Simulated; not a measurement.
Consider the cleavage of the Si–Si bond: `O[SiH2][SiH](O)[SiH3]` + `N=C=O` → `O=C=N[SiH2]O` + `O[SiH2][SiH3]`.

Calculated with an electronic-structure code (gas phase, PBE0-D4/def2-TZVP geometries, no zero-point term in ΔE). CCSD(T)/CBS is the MP2 limit (def2-TZVPP, def2-QZVPP) plus CCSD(T) − MP2 in def2-TZVPP, frozen cores. This one scheme is used for every species. Functionals use def2-TZVPP. B3LYP here is the variant with VWN-RPA as its local correlation; programs differ in this. One conformer a species, not always the lowest.

`O[SiH2][SiH](O)[SiH3]`:

Z-matrix (Å, degrees):
```
Si
Si 1 2.353
O 1 1.665 2 99.5
H 1 1.492 2 113.9 3 117.5
H 1 1.491 2 114.8 3 -119.0
Si 2 2.339 1 113.0 3 -137.4
O 2 1.659 1 104.7 3 -17.7
H 2 1.494 1 109.5 3 101.4
H 3 0.958 1 118.6 2 175.6
H 6 1.490 2 108.4 1 -63.4
H 6 1.488 2 111.9 1 177.0
H 6 1.488 2 110.6 1 55.4
H 7 0.962 2 113.9 1 18.8
```

`N=C=O`:

Cartesian coordinates in Å:
```
N -0.083 0.753 -0.112
C 0.285 -0.363 0.170
O 0.756 -1.374 0.491
H -0.958 0.984 -0.548
```

`O=C=N[SiH2]O`:

Cartesian coordinates in Å:
```
O -0.768 -0.266 -3.104
C -0.344 -0.122 -2.031
N 0.113 0.063 -0.943
Si 0.472 -0.160 0.716
O -0.801 0.226 1.665
H 0.747 -1.588 0.965
H 1.643 0.701 0.997
H -1.062 1.145 1.735
```

`O[SiH2][SiH3]`:

Z-matrix (Å, degrees):
```
Si
Si 1 2.347
O 1 1.654 2 112.4
H 1 1.484 2 110.6 3 117.6
H 1 1.493 2 108.5 3 -123.5
H 2 1.489 1 110.0 3 177.8
H 2 1.491 1 110.1 3 58.6
H 2 1.488 1 111.4 3 -61.5
H 3 0.958 1 117.6 2 -58.8
```

```json
{"level": "r2SCAN-D4", "ΔE (kJ/mol)": "-106.1", "difference from CCSD(T)/CBS": "6.2"}
{"level": "PBE0-D4", "ΔE (kJ/mol)": "-97.7", "difference from CCSD(T)/CBS": "14.6"}
{"level": "B3LYP-D4", "ΔE (kJ/mol)": "-109.0", "difference from CCSD(T)/CBS": "3.3"}
{"level": "ωB97X-V", "ΔE (kJ/mol)": "-109.0", "difference from CCSD(T)/CBS": "3.3"}
{"level": "ωB97M-V", "ΔE (kJ/mol)": "-113.6", "difference from CCSD(T)/CBS": "-1.3"}
{"level": "r2SCAN", "ΔE (kJ/mol)": "-107.3", "difference from CCSD(T)/CBS": "5.0"}
{"level": "PBE0", "ΔE (kJ/mol)": "-101.7", "difference from CCSD(T)/CBS": "10.6"}
{"level": "B3LYP", "ΔE (kJ/mol)": "-116.0", "difference from CCSD(T)/CBS": "-3.7"}
{"level": "MP2/def2-TZVPP", "ΔE (kJ/mol)": "-122.3", "difference from CCSD(T)/CBS": "-10.0"}
{"level": "SCS-MP2/def2-TZVPP", "ΔE (kJ/mol)": "-125.5", "difference from CCSD(T)/CBS": "-13.2"}
{"level": "CCSD/def2-TZVPP", "ΔE (kJ/mol)": "-117.9", "difference from CCSD(T)/CBS": "-5.6"}
{"level": "CCSD(T)/def2-TZVPP", "ΔE (kJ/mol)": "-113.4", "difference from CCSD(T)/CBS": "-1.1"}
{"level": "HF/def2-QZVPP", "ΔE (kJ/mol)": "-145.9", "difference from CCSD(T)/CBS": "-33.6"}
{"level": "MP2/def2-QZVPP", "ΔE (kJ/mol)": "-122.3", "difference from CCSD(T)/CBS": "-10.0"}
{"level": "SCS-MP2/def2-QZVPP", "ΔE (kJ/mol)": "-125.4", "difference from CCSD(T)/CBS": "-13.1"}
{"level": "MP2/CBS(def2)", "ΔE (kJ/mol)": "-121.2", "difference from CCSD(T)/CBS": "-8.9"}
{"level": "CCSD(T)/CBS", "ΔE (kJ/mol)": "-112.3", "difference from CCSD(T)/CBS": "0"}
```

Largest T1 diagnostic among the species: 0.018.

The D4 term adds +7.0 kJ/mol with B3LYP and +4.0 kJ/mol with PBE0; it sums over pairs of atoms, weighted by their polarisabilities, and B3LYP, whose exchange is more repulsive, gets the larger term. From PBE to PBE0 (25 % exact exchange), in def2-TZVPP and without D4, ΔE moves by −10.0 kJ/mol.

CCSD(T)/CBS has its own doubt, a few kJ/mol and more with outer-core shells, so smaller differences from it don't rank the levels.

Wall times of runs on species here (4 to 13 atoms): PBE0-D4/def2-TZVPP single point (4 runs), 1.1 to 5.5 s each on 2 to 4 threads; r2SCAN-D4/def2-TZVPP single point (4 runs), 2.4 to 7 s each on 2 to 4 threads; B97M-V/def2-TZVPP single point (3 runs), 3.7 to 8.5 s each on 2 threads; MP2/def2-QZVPP single point (3 runs), 11 to 37 s each on 2 to 4 threads; CCSD(T)/def2-TZVPP single point (4 runs), 2.4 s to 5.7 min each on 2 to 4 threads, plus one NVIDIA H100 GPU for one of the runs; PBE0-D4/def2-TZVP vibrational analysis (3 runs), 16 s to 2.4 min each on 2 threads. They ran on various AMD EPYC, Arm Neoverse and Intel Xeon processors (where recorded). Some hosts and some GPUs were shared with other jobs. The program was a development build.
